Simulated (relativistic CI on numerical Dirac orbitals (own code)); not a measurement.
## Line list: Forbidden lines, Cn⁶²⁺

Calculated at this level of theory: Dirac-Coulomb-Breit CI, orbitals from a KLI potential per configuration, model QED, unscaled Slater integrals (own radial code, finite nucleus).

Configurations in the expansion (outside the closed core [Ar] 3d10): 4s2 4p6 4d10 4f4, 4s2 4p6 4d9 4f5, 4s2 4p6 4d10 4f3 5s, 4s2 4p5 4d10 4f5, 4s2 4p6 4d10 4f2 5s2, 4s2 4p6 4d10 4f3 5p, 4s2 4p6 4d9 4f4 5s, 4s 4p6 4d10 4f5, 4s2 4p6 4d10 4f2 5s 5p, 4s2 4p6 4d10 4f3 5d, 4s2 4p6 4d9 4f3 5s2, 4s2 4p6 4d10 4f2 5s 5d, 4s2 4p6 4d10 4f2 5p2, 4s2 4p6 4d10 4f3 5f, 4s2 4p6 4d10 4f3 5g, 4s2 4p6 4d10 4f2 5p 5d, 4p6 4d10 4f6, 4s2 4p6 4d10 4f3 6s, 4s2 4p5 4d10 4f3 5s2, 4s2 4p6 4d10 4f3 6d. Levels of other configurations are missing.

| λ vac (nm) | Lower | Upper | Type | A (s⁻¹) | E lower (cm⁻¹) | E upper (cm⁻¹) |
| --- | --- | --- | --- | --- | --- | --- |
| 17.535 | 4s2 4p6 4d10 4f4 3H_4 [1] | 4s2 4p6 4d10 4f4 3H_5 [19] | M1 | 3.47e+04 | 0 | 570287 |
| 19.580 | 4s2 4p6 4d10 4f4 3F_2 [2] | 4s2 4p6 4d10 4f4 5D_2 [21] | M1 | 5.96e+04 | 62448 | 573167 |
| 21.254 | 4s2 4p6 4d10 4f4 3H_4 [1] | 4s2 4p6 4d10 4f4 3F_4 [15] | M1 | 3.99e+04 | 0 | 470496 |
| 22.154 | 4s2 4p6 4d10 4f4 5I_5 [4] | 4s2 4p6 4d10 4f4 3I_6 [35] | M1 | 3.25e+04 | 311823 | 763204 |
| 23.151 | 4s2 4p6 4d10 4f4 3H_4 [1] | 4s2 4p6 4d10 4f4 3I_5 [14] | M1 | 6.02e+04 | 0 | 431938 |
| 24.548 | 4s2 4p6 4d10 4f4 5I_4 [5] | 4s2 4p6 4d10 4f4 3F_4 [33] | M1 | 1.54e+05 | 345980 | 753352 |
| 25.007 | 4s2 4p6 4d10 4f4 5I_5 [4] | 4s2 4p6 4d10 4f4 5I_5 [26] | M1 | 2.93e+05 | 311823 | 711709 |
| 25.051 | 4s2 4p6 4d10 4f4 5I_5 [4] | 4s2 4p6 4d10 4f4 3H_4 [25] | M1 | 2.95e+05 | 311823 | 711008 |
| 25.326 | 4s2 4p6 4d10 4f4 3K_6 [7] | 4s2 4p6 4d10 4f4 3I_6 [35] | M1 | 2.50e+05 | 368348 | 763204 |
| 25.387 | 4s2 4p6 4d10 4f4 3H_4 [1] | 4s2 4p6 4d10 4f4 5G_3 [12] | M1 | 4.27e+04 | 0 | 393901 |
| 26.301 | 4s2 4p6 4d10 4f4 5I_4 [5] | 4s2 4p6 4d10 4f4 3G_3 [28] | M1 | 5.73e+04 | 345980 | 726195 |
| 26.342 | 4s2 4p6 4d10 4f4 3H_4 [1] | 4s2 4p6 4d10 4f4 3G_3 [10] | M1 | 2.90e+05 | 0 | 379625 |
| 26.668 | 4s2 4p6 4d10 4f4 5F_1 [6] | 4s2 4p6 4d10 4f4 3P_1 [29] | M1 | 4.77e+05 | 363290 | 738276 |
| 26.757 | 4s2 4p6 4d10 4f4 3G_3 [10] | 4s2 4p6 4d10 4f4 3F_4 [33] | M1 | 2.06e+05 | 379625 | 753352 |
| 26.927 | 4s2 4p6 4d10 4f4 3L_7 [8] | 4s2 4p6 4d10 4f4 3L_8 [32] | M1 | 2.84e+05 | 374409 | 745784 |
| 27.343 | 4s2 4p6 4d10 4f4 5I_4 [5] | 4s2 4p6 4d10 4f4 5I_5 [26] | M1 | 8.44e+05 | 345980 | 711709 |
| 27.395 | 4s2 4p6 4d10 4f4 5I_4 [5] | 4s2 4p6 4d10 4f4 3H_4 [25] | M1 | 1.04e+06 | 345980 | 711008 |
| 27.768 | 4s2 4p6 4d10 4f4 3M_8 [9] | 4s2 4p6 4d10 4f4 3M_9 [30] | M1 | 6.05e+05 | 378570 | 738693 |
| 27.820 | 4s2 4p6 4d10 4f4 5G_3 [12] | 4s2 4p6 4d10 4f4 3F_4 [33] | M1 | 3.69e+05 | 393901 | 753352 |
| 27.916 | 4s2 4p6 4d10 4f4 5F_1 [6] | 4s2 4p6 4d10 4f4 5F_2 [27] | M1 | 8.44e+05 | 363290 | 721514 |
| 28.050 | 4s2 4p6 4d10 4f4 5G_2 [11] | 4s2 4p6 4d10 4f4 5S_2 [31] | M1 | 3.37e+05 | 384592 | 741099 |
| 28.802 | 4s2 4p6 4d10 4f4 5G_3 [12] | 4s2 4p6 4d10 4f4 5S_2 [31] | M1 | 1.07e+05 | 393901 | 741099 |
| 28.818 | 4s2 4p6 4d10 4f4 3F_2 [2] | 4s2 4p6 4d10 4f4 3P_2 [13] | M1 | 1.56e+05 | 62448 | 409459 |
| 28.854 | 4s2 4p6 4d10 4f4 3G_3 [10] | 4s2 4p6 4d10 4f4 3G_3 [28] | M1 | 3.90e+05 | 379625 | 726195 |
| 28.903 | 4s2 4p6 4d10 4f4 3H_4 [1] | 4s2 4p6 4d10 4f4 5I_4 [5] | M1 | 7.66e+05 | 0 | 345980 |
| 29.072 | 4s2 4p6 4d10 4f4 5I_5 [4] | 4s2 4p6 4d10 4f4 5I_6 [22] | M1 | 1.63e+06 | 311823 | 655800 |
| 29.124 | 4s2 4p6 4d10 4f4 3K_6 [7] | 4s2 4p6 4d10 4f4 5I_5 [26] | M1 | 4.81e+04 | 368348 | 711709 |
| 29.249 | 4s2 4p6 4d10 4f4 3G_3 [10] | 4s2 4p6 4d10 4f4 5F_2 [27] | M1 | 2.63e+05 | 379625 | 721514 |
| 29.274 | 4s2 4p6 4d10 4f4 5G_2 [11] | 4s2 4p6 4d10 4f4 3G_3 [28] | M1 | 7.61e+05 | 384592 | 726195 |
| 30.153 | 4s2 4p6 4d10 4f4 3P_2 [13] | 4s2 4p6 4d10 4f4 5S_2 [31] | M1 | 7.46e+05 | 409459 | 741099 |
| 30.170 | 4s2 4p6 4d10 4f4 3F_2 [2] | 4s2 4p6 4d10 4f4 5G_3 [12] | M1 | 9.65e+05 | 62448 | 393901 |
| 30.177 | 4s2 4p6 4d10 4f4 3G_3 [10] | 4s2 4p6 4d10 4f4 3H_4 [25] | M1 | 3.98e+05 | 379625 | 711008 |
| 30.187 | 4s2 4p6 4d10 4f4 3I_5 [14] | 4s2 4p6 4d10 4f4 3I_6 [35] | M1 | 2.26e+05 | 431938 | 763204 |
| 30.412 | 4s2 4p6 4d10 4f4 3P_2 [13] | 4s2 4p6 4d10 4f4 3P_1 [29] | M1 | 4.72e+05 | 409459 | 738276 |
| 30.524 | 4s2 4p6 4d10 4f4 5G_3 [12] | 4s2 4p6 4d10 4f4 5F_2 [27] | M1 | 3.06e+05 | 393901 | 721514 |
| 30.638 | 4s2 4p6 4d10 4f4 3L_7 [8] | 4s2 4p6 4d10 4f4 3M_8 [24] | M1 | 2.75e+05 | 374409 | 700798 |
| 31.034 | 4s2 4p6 4d10 4f4 3M_8 [9] | 4s2 4p6 4d10 4f4 3M_8 [24] | M1 | 5.87e+05 | 378570 | 700798 |
| 31.042 | 4s2 4p6 4d10 4f4 3F_2 [2] | 4s2 4p6 4d10 4f4 5G_2 [11] | M1 | 4.33e+05 | 62448 | 384592 |
| 31.239 | 4s2 4p6 4d10 4f4 3K_6 [7] | 4s2 4p6 4d10 4f4 5I_7 [23] | M1 | 5.67e+05 | 368348 | 688460 |
| 31.842 | 4s2 4p6 4d10 4f4 3L_7 [8] | 4s2 4p6 4d10 4f4 5I_7 [23] | M1 | 3.72e+05 | 374409 | 688460 |
| 32.069 | 4s2 4p6 4d10 4f4 3H_4 [1] | 4s2 4p6 4d10 4f4 5I_5 [4] | M1 | 1.00e+06 | 0 | 311823 |
| 33.240 | 4s2 4p6 4d10 4f4 3F_2 [2] | 4s2 4p6 4d10 4f4 5F_1 [6] | M1 | 4.92e+05 | 62448 | 363290 |
| 33.342 | 4s2 4p6 4d10 4f4 3P_0 [3] | 4s2 4p6 4d10 4f4 5D_1 [16] | M1 | 6.45e+05 | 202439 | 502365 |
| 34.788 | 4s2 4p6 4d10 4f4 3K_6 [7] | 4s2 4p6 4d10 4f4 5I_6 [22] | M1 | 1.53e+05 | 368348 | 655800 |
| 35.743 | 4s2 4p6 4d10 4f4 3I_5 [14] | 4s2 4p6 4d10 4f4 5I_5 [26] | M1 | 1.61e+05 | 431938 | 711709 |

Terms are leading LS components. Brackets give the number of a level in order of energy, since labels repeat. The list gives strong lines, with weight on those to low levels, among the lowest 400 of 9864 levels, so that lines to higher ones, which can be the strongest, are missing. Levels whose partners in the same complex of configurations lie outside the list can be far off, and so can their lines. Rates are taken at the computed energies, electric ones in the length gauge.

At this charge energies of transitions that change n are usually good to better than 1 %, and those within a shell (Δn = 0) to a few per cent.

LS names give the leading component of a level, which can be under half, so a name can repeat, a term be missing and a line seem to break the LS rules.

Timing: the run behind this took 18 s of wall time on one thread (processor not recorded).
